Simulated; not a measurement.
Bk90+, configuration [He] 2s2 2p3 (the NIST ground configuration). Method: Dirac Kohn-Sham, relativistic LDA (MacDonald-Vosko exchange, VWN5 correlation), spin-unpolarised, spherical densities, finite nucleus; open shells fill j = l - 1/2 first; Fermi nuclear charge, rms radius 5.82 fm (estimated from 0.836 A^(1/3) + 0.57 fm); computed with a radial shooting solver on a logarithmic mesh with Libxc functionals. Some entries of the table are withheld. Estimate them.

| orbital | occ. | eigenvalue (eV) | <r> (bohr) |
|---|---|---|---|
| 1s1/2 | 2 | -142091.2 | 0.01265 |
| 2s1/2 | 2 | -35242.44 | 0.05104 |
| 2p1/2 | 2 | (1) | (2) |
| 2p3/2 | 1 | (3) | (4) |

Answer. 
(1) 2p1/2 eigenvalue (eV): -34750.47
(2) 2p1/2 <r> (bohr): 0.04081
(3) 2p3/2 eigenvalue (eV): -29522.93
(4) 2p3/2 <r> (bohr): 0.05105

Timing: the run behind this took 0.03 s of wall time on one thread (processor not recorded).
